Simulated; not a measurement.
Consider the ligand exchange at the Si–O bond: `NBO[SiH2]F` + `BC(=C)S` → `BC(=C)S[SiH2]F` + `NBO`.

Gas-phase electronic energies from the program, PBE0-D4/def2-TZVP geometries. CCSD(T)/CBS adds triple-zeta CCSD(T) − MP2 to the extrapolated MP2 energy (def2 sets, frozen cores). This one scheme is used for every species. Functionals use def2-TZVPP. One conformer a species, not always the lowest.

CCSD(T)/CBS gives +13.1 kcal/mol.

Problem. Another level gave +10.4 kcal/mol. Which?
A. PBE0-D4/def2-TZVPP
B. MP2/def2-TZVPP
C. PBE-D4/def2-TZVPP
D. SCS-MP2/def2-TZVPP

Solution. A. PBE0-D4 10.4, SCS-MP2/def2-TZVPP 14.4, MP2/def2-TZVPP 12.9, PBE-D4 9.3 kcal/mol.

Largest T1 diagnostic among the species: 0.012.

In def2-TZVPP, CCSD(T) changes the Hartree–Fock value by −5.0 kcal/mol (the triples alone add −1.0 kcal/mol) and MP2 changes it by −5.8 kcal/mol. From PBE to PBE0 (25 % exact exchange), in def2-TZVPP and without D4, ΔE moves by +1.0 kcal/mol. The D4 term adds −1.6 kcal/mol with B3LYP and −0.9 kcal/mol with PBE0; it sums over pairs of atoms, weighted by their polarisabilities, and B3LYP, whose exchange is more repulsive, gets the larger term.

B3LYP here is the variant with VWN-RPA as its local correlation; programs differ in this.

CCSD(T)/CBS has its own doubt, a few kJ/mol and more with outer-core shells, so smaller differences from it don't rank the levels.

Wall times of runs on species here (7 to 12 atoms): PBE-D4/def2-TZVPP single point (4 runs), 1.5 to 3.3 s each; CCSD(T)/def2-TZVPP single point (4 runs), 18 s to 5.2 min each. They ran on 2 to 4 threads of Arm Neoverse V1 or Arm Neoverse V2 (where recorded). Some hosts were shared, so the times are rough. The program was a development build.
